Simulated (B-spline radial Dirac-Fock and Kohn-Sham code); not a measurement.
## Core and valence levels of Cm⁸⁶⁺

System: the Cm⁸⁶⁺ ion in the configuration 1s2 2s2 2p6; nuclear rms radius 5.8153 fm (A = 247).

The run's input, task.json:

```json
{"items": [{
  "Z": 96,
  "q": 86,
  "cfg": [[1, 0, 2], [2, 0, 2], [2, 1, 6]],
  "A": 247,
  "rrms": 5.8153,
  "do": ["binding"]
}]}
```

Command: `python xray_run.py task.json out`

Level of theory: Dirac-Fock ΔSCF + Breit + QED; a radial atomic solver. Correlation and solid-state effects are left out. Energies are counted from the vacuum level.

All terms are in eV, carry their sign (relaxation lowers the binding energy) and add up to the binding energy; ⟨r⟩ is the mean radius of the orbital in the initial state.

```
subshell  −ε (Koopmans)  relaxation    Gaunt  retardation      QED  binding energy  ⟨r⟩ (bohr)
      1s       138515.7      -29.50  -577.65        49.58  -300.62        137657.6       0.013
      2s        33435.1       -3.36   -68.95         4.43   -53.33         33313.9       0.052
   2p1/2        32701.1       -5.86  -119.87         9.22    -6.49         32578.1       0.042
   2p3/2        27802.0       -3.14   -70.04        17.54    -8.35         27738.1       0.052
```

For the deepest level, K (1s), the Breit terms make up -0.384 % of the binding energy, QED -0.218 % and orbital relaxation -0.021 %.

Spin-orbit splittings: 2p 4840.0 eV.

Going to the tabulated ground configuration of the next ion removes an electron from L3 (2p3/2), computed at 27738.1 eV. NIST lists 27740 ± 240 eV as the ionisation energy of this species (theoretical), +1.95 eV from the computed value, within the stated uncertainty.
